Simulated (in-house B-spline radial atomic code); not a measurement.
Ra. Computed with a B-spline radial atomic code. Model: all-electron spherical atom, spin shells full or empty, radial basis limit, no spin-orbit coupling, Breit or QED, empty-state partial waves extrapolated as (l+1/2)^-4, RPA, G0W0 and static COHSEX of the highest shell as one setting changes (uncorrelated shells keep exact exchange).

Without the two-electron picture change, core correlation of heavy ions comes too large.

Given: element Ra; charge 0; filled core Rn; hamiltonian one-electron scalar X2C; mean-field start r2SCAN; highest l of empty states 9; nuclear rms radius 5.7211 fm; highest mean-field shell 7s.

Shell: 7s 1 1 (electrons up and down).

```json
{"lowest nl shells left uncorrelated": "0", "RPA correlation energy (hartree)": "-7.785", "G0W0 level (eV)": "-5.4571", "G0W0 minus most complete (meV)": "0", "COHSEX level (eV)": "-6.9883", "removal by RPA minus most complete (meV)": "0"}
{"lowest nl shells left uncorrelated": "1", "RPA correlation energy (hartree)": "?", "G0W0 level (eV)": "?", "G0W0 minus most complete (meV)": "?", "COHSEX level (eV)": "?", "removal by RPA minus most complete (meV)": "?"}
{"lowest nl shells left uncorrelated": "2", "RPA correlation energy (hartree)": "-7.2944", "G0W0 level (eV)": "-5.4572", "G0W0 minus most complete (meV)": "-0.1", "COHSEX level (eV)": "-6.9887", "removal by RPA minus most complete (meV)": "0.1"}
{"lowest nl shells left uncorrelated": "3", "RPA correlation energy (hartree)": "-6.6569", "G0W0 level (eV)": "-5.457", "G0W0 minus most complete (meV)": "0", "COHSEX level (eV)": "-6.9883", "removal by RPA minus most complete (meV)": "0"}
{"lowest nl shells left uncorrelated": "4", "RPA correlation energy (hartree)": "-6.4545", "G0W0 level (eV)": "-5.4576", "G0W0 minus most complete (meV)": "-0.5", "COHSEX level (eV)": "-6.9897", "removal by RPA minus most complete (meV)": "0.4"}
{"lowest nl shells left uncorrelated": "5", "RPA correlation energy (hartree)": "-5.8246", "G0W0 level (eV)": "-5.4574", "G0W0 minus most complete (meV)": "-0.3", "COHSEX level (eV)": "-6.9896", "removal by RPA minus most complete (meV)": "0.1"}
{"lowest nl shells left uncorrelated": "6", "RPA correlation energy (hartree)": "-4.7675", "G0W0 level (eV)": "-5.4561", "G0W0 minus most complete (meV)": "0.9", "COHSEX level (eV)": "-6.987", "removal by RPA minus most complete (meV)": "-0.3"}
{"lowest nl shells left uncorrelated": "7", "RPA correlation energy (hartree)": "-4.5811", "G0W0 level (eV)": "-5.4586", "G0W0 minus most complete (meV)": "-1.6", "COHSEX level (eV)": "-6.9936", "removal by RPA minus most complete (meV)": "1.4"}
{"lowest nl shells left uncorrelated": "8", "RPA correlation energy (hartree)": "-4.0179", "G0W0 level (eV)": "-5.4586", "G0W0 minus most complete (meV)": "-1.5", "COHSEX level (eV)": "-6.9942", "removal by RPA minus most complete (meV)": "0.3"}
{"lowest nl shells left uncorrelated": "9", "RPA correlation energy (hartree)": "-3.0467", "G0W0 level (eV)": "-5.4551", "G0W0 minus most complete (meV)": "2", "COHSEX level (eV)": "-6.9878", "removal by RPA minus most complete (meV)": "-1.1"}
{"lowest nl shells left uncorrelated": "10", "RPA correlation energy (hartree)": "-1.6497", "G0W0 level (eV)": "-5.442", "G0W0 minus most complete (meV)": "15", "COHSEX level (eV)": "-6.9639", "removal by RPA minus most complete (meV)": "-5.4"}
{"lowest nl shells left uncorrelated": "11", "RPA correlation energy (hartree)": "-1.5186", "G0W0 level (eV)": "-5.445", "G0W0 minus most complete (meV)": "12", "COHSEX level (eV)": "-6.9716", "removal by RPA minus most complete (meV)": "-2.8"}
{"lowest nl shells left uncorrelated": "12", "RPA correlation energy (hartree)": "-1.1153", "G0W0 level (eV)": "-5.4379", "G0W0 minus most complete (meV)": "19.2", "COHSEX level (eV)": "-6.9594", "removal by RPA minus most complete (meV)": "-6.6"}
{"lowest nl shells left uncorrelated": "13", "RPA correlation energy (hartree)": "?", "G0W0 level (eV)": "?", "G0W0 minus most complete (meV)": "?", "COHSEX level (eV)": "?", "removal by RPA minus most complete (meV)": "?"}
{"lowest nl shells left uncorrelated": "14", "RPA correlation energy (hartree)": "-0.29471", "G0W0 level (eV)": "-5.3656", "G0W0 minus most complete (meV)": "91.4", "COHSEX level (eV)": "-6.849", "removal by RPA minus most complete (meV)": "-43"}
{"lowest nl shells left uncorrelated": "15", "RPA correlation energy (hartree)": "-0.051609", "G0W0 level (eV)": "-5.0718", "G0W0 minus most complete (meV)": "385.2", "COHSEX level (eV)": "-6.4434", "removal by RPA minus most complete (meV)": "-320.4"}
```

(1) What follows for lowest nl shells left uncorrelated = 1?

(2) What follows for lowest nl shells left uncorrelated = 13?

## Answers

(1) RPA correlation energy -7.5154 hartree; G0W0 level -5.457 eV; G0W0 minus most complete 0 meV; COHSEX level -6.9883 eV; removal by RPA minus most complete 0 meV.

(2) RPA correlation energy -0.38852 hartree; G0W0 level -5.3728 eV; G0W0 minus most complete 84.3 meV; COHSEX level -6.8562 eV; removal by RPA minus most complete -35.2 meV.

Time and hardware: 16 timed runs behind this took 5.3 to 24 s of wall time each (median 12 s), on one thread of Intel Xeon Platinum 8259CL (Skylake/Cascade Lake). The hosts were shared, so the times are rough.
